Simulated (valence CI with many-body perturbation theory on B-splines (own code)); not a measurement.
## Questions on Db XXXV

Level of theory: relativistic CI+MBPT: three valence electrons over a frozen Dirac-Fock core [Xe] 4f14, a basis of 7 s, 7 p, 8 d, 6 f, 4 g, 1 h functions for each j, with the one-electron correlation potential Σ1 (screened to all orders), the two-electron term Σ2, the three-electron term Σ3, Breit, model QED; selected single and double excitations, second order for the rest, scaled by the run's own slope (own B-spline code, finite nucleus).

The last digits are not significant, and no measured levels were compared; by estimate large intervals hold to a few tenths of a per cent, small ones and those within an open d or f shell to about a per cent. Only levels of the ground parity were solved; by the run's estimate the other parity begins above the list, which can be wrong where configurations are misplaced.

Levels are named by their leading jj configuration (3d3/2^4 stands for four electrons in 3d with j = 3/2), which in mixed levels can hold well under half, so a name can repeat and another be missing.

Rates and lifetimes use the calculated energies. Strong lines usually hold to 10 to 20 %, long lifetimes can be off by a factor of two.

What is the ground level?

(5d3/2^3) J=3/2, composition 42 % 5d³ ⁴F + 41 % 5d³ ²D + 12 % 5d³ ²P, g = 0.743.

How well does LS coupling describe the low levels?

Among the lowest 19 levels the leading LS term, summed over configurations, holds 57 % on average. For single configurations the figures are 57 % in LS and 99 % in jj coupling. Terms mix most in the J = 3/2 level at 25.861 eV, where the leading one holds 38 %.

Name the longest-lived excited levels whose lifetime is computed, and their main decay.

(5d3/2^2 5d5/2) J=9/2 at 27.450 eV lives 8340 s, mostly by E2 to (5d3/2^2 5d5/2) J=5/2.

What is the ionisation energy?

1128.3 eV; NIST lists 1126 ± 5 eV (theoretical).

Timing: the run behind this took 52 s of wall time on one thread of Arm Neoverse V2. The host was shared with other jobs, which can slow a run.
